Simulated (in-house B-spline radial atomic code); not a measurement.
Successive ionisation energies of dubnium; each step leads to the configuration of the next row (after the last: [Kr] 4d10 4f4). NIST's values go from ground level to ground level; the uncertainty of those that are theory runs from under 0.1 % in few-electron ions to several per cent in heavy many-electron ones. Computed with a radial B-spline atomic code at the basis-set limit: non-relativistic Hartree-Fock, average of the configuration, point nuclei.

For ions that NIST doesn't list, the configuration is carried over from the isoelectronic series.

This level leaves out relativity, spin-orbit splitting included, which matters for heavy ions.

```csv
ion,configuration,ionisation energy (eV),highest orbital,largest mean radius (bohr)
Db41+,[Kr] 4d10 4f14 5s2 5p2,1527.4,5p,0.55582
Db42+,[Kr] 4d10 4f14 5s2 5p1,1568.8,5p,0.55314
Db43+,[Kr] 4d10 4f14 5s2,1678.6,5s,0.54585
Db44+,[Kr] 4d10 4f14 5s1,1722.8,5s,0.5431
Db45+,[Kr] 4d10 4f14,?,?,?
Db46+,[Kr] 4d10 4f13,2479.6,4f,0.30015
Db47+,[Kr] 4d10 4f12,2563.2,4f,0.29898
Db48+,[Kr] 4d10 4f11,2647.8,4f,0.2978
Db49+,[Kr] 4d10 4f10,2733.4,4f,0.29663
Db50+,[Kr] 4d10 4f9,2819.9,4f,0.29546
Db51+,[Kr] 4d10 4f8,2907.5,4f,0.29429
Db52+,[Kr] 4d10 4f7,?,?,?
Db53+,[Kr] 4d10 4f6,?,?,?
Db54+,[Kr] 4d10 4f5,3176.1,4f,0.29079
```

**Question.** Fill in the row of Db45+.

**Answer.** ionisation energy (eV): 2397.1; highest orbital: 4f; largest mean radius (bohr): 0.30132.

**Question.** Fill in the row of Db52+.

**Answer.** ionisation energy (eV): 2996.0; highest orbital: 4f; largest mean radius (bohr): 0.29312.

**Question.** Fill in the row of Db53+.

**Answer.** ionisation energy (eV): 3085.6; highest orbital: 4f; largest mean radius (bohr): 0.29195.

Time and hardware: 15 timed runs behind this needed 0.05 to 0.11 s of wall time each (median 0.09 s), on one thread (processor not recorded).
